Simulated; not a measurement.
All-electron atom: Pr3+ in [Xe] 6s2 (not the ground configuration).

All-electron calculation, Dirac Kohn-Sham, PBE, spin-unpolarised, spherical densities, finite nucleus; Fermi nuclear charge, rms radius 4.8919 fm. Program: a radial shooting solver on a logarithmic mesh with Libxc functionals.

Energy parts (hartree):
part                       energy
total                  -9239.5430
kinetic                 9938.3202
electron-nucleus      -22438.3972
Hartree                 3475.0083
exchange-correlation    -214.4743

Orbitals (lengths in bohr, moments of r in powers of bohr):
\begin{tabular}{lrrr}
orbital & occ. & eigenvalue (hartree) & <r^4> \\ \hline
1s1/2 & 2 & -1537.126 & 1.646e-06 \\
2s1/2 & 2 & -248.9078 & 0.0002693 \\
2p1/2 & 2 & -235.3454 & 0.0001689 \\
2p3/2 & 4 & -217.6311 & 0.0002124 \\
3s1/2 & 2 & -55.42474 & 0.01087 \\
3p1/2 & 2 & -49.65736 & 0.01008 \\
3p3/2 & 4 & -46.14978 & 0.01197 \\
3d3/2 & 4 & -36.08155 & 0.009078 \\
3d5/2 & 6 & -35.32659 & 0.009578 \\
4s1/2 & 2 & -12.63830 & 0.2679 \\
4p1/2 & 2 & -10.46727 & 0.3093 \\
4p3/2 & 4 & -9.69193 & 0.3637 \\
4d3/2 & 4 & -6.11238 & 0.5268 \\
4d5/2 & 6 & -5.97285 & 0.5539 \\
5s1/2 & 2 & -2.89960 & 6.820 \\
5p1/2 & 2 & -2.24616 & 9.956 \\
5p3/2 & 4 & -2.10747 & 11.70 \\
5d3/2 & 0 & -1.17665 & 32.94 \\
5d5/2 & 0 & -1.15886 & 34.54 \\
6s1/2 & 2 & -0.93456 & 150.6 \\
6p1/2 & 0 & -0.75447 & 241.3 \\
6p3/2 & 0 & -0.72624 & 273.0 \\
7s1/2 & 0 & -0.43397 & 1677 \\
\end{tabular}

The highest occupied level is 6s1/2 at -25.431 eV. The configuration is held as typed, so some empty levels lie below it. Summed over all electrons, <r^2> = 52.85 bohr^2, which gives a Langevin (diamagnetic) susceptibility term of -41.9 x 10^-6 cm^3/mol. The electron density at the nucleus is 4.171e+05 e/bohr^3. The density falls to 0.001 e/bohr^3 at r = 4.46 bohr.

Run on one thread of a shared host, so times are rough (Arm Neoverse N1): 0.19 s of CPU time, 0.19 s wall, 14 iterations on 2297 mesh points.
